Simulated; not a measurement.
Reactions of CH₄BNSe (`BC(N)=[Se]`).

Program: an electronic-structure code. Geometries: PBE0-D4/def2-TZVP. ΔE: electronic, gas phase. CCSD(T)/CBS is the MP2 limit (def2-TZVPP, def2-QZVPP) plus CCSD(T) − MP2 in def2-TZVPP, frozen cores. This one scheme is used for every species, atoms too. DFT in def2-TZVPP. No spin–orbit coupling; open shells (•) take unrestricted orbitals. Spin–orbit coupling would lower the free atoms: a little for B, C; clearly for Se. For Se outer-core shells are correlated without core-valence functions, so the limit isn't a true one: a few kJ/mol of doubt a bond, and 10 to 20 or more in all where bonds break to atoms. Scalar relativity is left out up to krypton. One conformer a species, not always the lowest. Close contacts that the SMILES don't draw, and that count in the energies: Se···B 2.27 Å in `BC(N)=[Se]`; Se···B 2.31 Å in `BC(=[Se])[SiH2]S`.

```csv
reaction,PBE0-D4 (kcal/mol),ωB97M-V (kcal/mol),CCSD(T)/CBS(def2) (kcal/mol)
`BC(N)=[Se]` → B• + C• + 4 H• + N• + Se•,690.3,683.2,678.7
`BC(N)=[Se]` + `C[O][AlH][NH2]` → `B[NH][AlH][O]C` + `NC=[Se]`,-14.0,-15.9,-15.8
`BC(N)=[Se]` + `N=C(N)F` → `BNC(=N)F` + `NC=[Se]`,-12.1,-15.1,-15.9
`BC(N)=[Se]` → `C=NB[SeH]`,-18.2,-20.5,-20.9
`BC(N)=[Se]` + `CN[SiH2]F` → `BN(C)[SiH2]F` + `NC=[Se]`,-15.4,-18.2,-18.9
`BC(N)=[Se]` + `C[SiH](N)Cl` → `BN[SiH](C)Cl` + `NC=[Se]`,-15.2,-17.8,-18.2
`BC(N)=[Se]` + `[SiH3]S` → `BC(=[Se])[SiH2]S` + NH₃,10.9,9.8,4.8
`BC(N)=[Se]` + `C=C[SiH2]N` → `BN[SiH2]C=C` + `NC=[Se]`,-17.0,-19.6,-20.1
`BC(N)=[Se]` + `COCN` → `BNCOC` + `NC=[Se]`,-17.9,-20.4,-20.7
`BC(N)=[Se]` + HCl → `NC(Cl)=[Se]` + BH₃,31.4,29.1,28.6
```

Largest T1 diagnostic: 0.018, for `BC(=[Se])[SiH2]S`.

Wall times of runs on species here (2 to 13 atoms): PBE0-D4/def2-TZVPP single point (21 runs), 0.2 to 6.5 s each on 2 to 4 threads; PBE0-D4/def2-TZVP vibrational analysis (15 runs), 1.5 s to 5.3 min each on 2 to 4 threads, plus one NVIDIA H100 GPU for one of the runs. They ran on various AMD EPYC, Arm Neoverse and Intel Xeon processors (where recorded). Some hosts and some GPUs were shared with other jobs. The program was a development build.
